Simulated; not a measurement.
Es II, 98 electrons, occupied as [Rn] 5f11 7p1 (not the ground configuration).

All-electron calculation, Dirac Kohn-Sham, LDA (Slater exchange, Perdew-Wang correlation), spin-unpolarised, spherical densities, point nucleus; open shells are shared between the two j in proportion to 2j + 1. Program: a radial shooting solver on a logarithmic mesh with Libxc functionals.

Energy parts (Ry):
part                        energy
total                  -67979.9916
kinetic                 87457.9110
electron-nucleus      -179397.2132
Hartree                 25026.5758
exchange-correlation    -1067.2653

Orbitals (lengths in bohr, moments of r in powers of bohr; r(90%) holds 90 % of the orbital's charge):
orbital      occ.  eigenvalue (Ry)       <r^4>  r(90%)   <1/r>  small-component weight
1s1/2           2        -10207.48   1.305e-07  0.0228   141.8                1.52e-01
2s1/2           2        -1961.961  0.00001703  0.0800   36.45                3.64e-02
2p1/2           2        -1895.630   9.524e-06  0.0689   36.27                3.65e-02
2p3/2           4        -1487.572  0.00002061  0.0838   24.82                2.98e-02
3s1/2           2        -506.8791   0.0006057   0.195   13.11                1.26e-02
3p1/2           2        -476.8571   0.0005071   0.187   12.98                1.26e-02
3p3/2           4        -381.0244   0.0008877   0.214   9.936                1.06e-02
3d3/2           4        -335.1282   0.0005505   0.191   9.843                1.05e-02
3d5/2           6        -316.5928   0.0006426   0.198   9.282                1.00e-02
4s1/2           2        -134.7980     0.01187   0.407   5.619                4.71e-03
4p1/2           2        -121.0233     0.01187   0.408   5.499                4.61e-03
4p3/2           4        -95.10808     0.01954   0.461   4.451                3.84e-03
4d3/2           4        -73.71294     0.01961   0.464   4.281                3.62e-03
4d5/2           6        -69.09458     0.02237   0.479   4.082                3.45e-03
4f5/2           6        -40.87285     0.02109   0.473   3.843                3.11e-03
4f7/2           8        -39.59812     0.02244   0.480   3.768                3.03e-03
5s1/2           2        -31.31020      0.1948   0.815   2.549                1.63e-03
5p1/2           2        -25.67208      0.2263   0.847   2.433                1.53e-03
5p3/2           4        -18.97890      0.3790   0.963   2.031                1.24e-03
5d3/2           4        -10.82770      0.5913    1.08   1.811                1.02e-03
5d5/2           6         -9.83822      0.6886    1.12   1.731                9.55e-04
5f5/2     4.71429         -1.02872       5.883    1.83   1.194                4.92e-04
5f7/2     6.28571         -0.89683       7.349    1.92   1.153                4.63e-04
6s1/2           2         -4.89563       4.837    1.82   1.056                3.91e-04
6p1/2           2         -3.23599       7.949    2.07  0.9324                3.10e-04
6p3/2           4         -2.21325       16.63    2.49  0.7559                2.14e-04
7p1/2    0.333333         -0.52038       647.6    6.26  0.2895                3.14e-05
7p3/2    0.666667         -0.43140        1131    7.18  0.2476                2.41e-05

The highest occupied level is 7p3/2 at -5.869 eV. The density falls to 0.001 e/bohr^3 at r = 4.67 bohr.

Time and hardware: the calculation behind this needed 0.28 s (wall time) on one thread (processor not recorded).
